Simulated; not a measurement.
Results of a calculation; reference values are marked as such.
All-electron atom: Rn XLII in [Kr] 4d9.

Level of theory: Dirac Kohn-Sham, PBE, spin-unpolarised, spherical densities, point nucleus; open shells are shared between the two j in proportion to 2j + 1; speed of light set to 205.554 atomic units (1.5 times the physical value, a model run) (a radial shooting solver on a logarithmic mesh with Libxc functionals).

Energy parts (hartree):
part                       energy
total                 -21525.9548
kinetic                23016.4428
electron-nucleus      -49339.8407
Hartree                 5127.6517
exchange-correlation    -330.2086

Orbitals (lengths in bohr, moments of r in powers of bohr; r(max) is where P^2 peaks):
orbital  occ.  eigenvalue (hartree)       <r^4>   r(max)  <1/r>      <r^2>  small-component weight
1s1/2       2             -3431.260   3.613e-07  0.01062  94.00  0.0003710                4.53e-02
2s1/2       2             -655.0220  0.00005446  0.05925  22.69   0.005642                1.03e-02
2p1/2       2             -633.6294  0.00003307  0.04481  22.70   0.004070                1.03e-02
2p3/2       4             -595.5928  0.00004083  0.04817  20.60   0.004587                9.75e-03
3s1/2       2             -208.8891    0.001780   0.1627  8.727    0.03461                3.57e-03
3p1/2       2             -199.0297    0.001541   0.1521  8.662    0.03151                3.54e-03
3p3/2       4             -190.3506    0.001787   0.1587  8.115    0.03405                3.38e-03
3d3/2       4             -173.0779    0.001148   0.1236  8.020    0.02584                3.32e-03
3d5/2       6             -170.9449    0.001204   0.1255  7.873    0.02654                3.27e-03
4s1/2       2             -91.46760     0.02748   0.3461  4.162     0.1406                1.48e-03
4p1/2       2             -87.04736     0.02726   0.3414  4.095     0.1389                1.45e-03
4p3/2       4             -84.39152     0.03057   0.3524  3.906     0.1473                1.40e-03
4d3/2     3.6             -76.81234     0.02878   0.3363  3.789     0.1401                1.33e-03
4d5/2     5.4             -76.18183     0.02977   0.3396  3.740     0.1426                1.31e-03

The highest occupied level is 4d5/2 at -2073.0 eV. The density falls to 0.001 e/bohr^3 at r = 0.99 bohr.

Time and hardware: the calculation behind this took 0.12 s on one thread (processor not recorded).
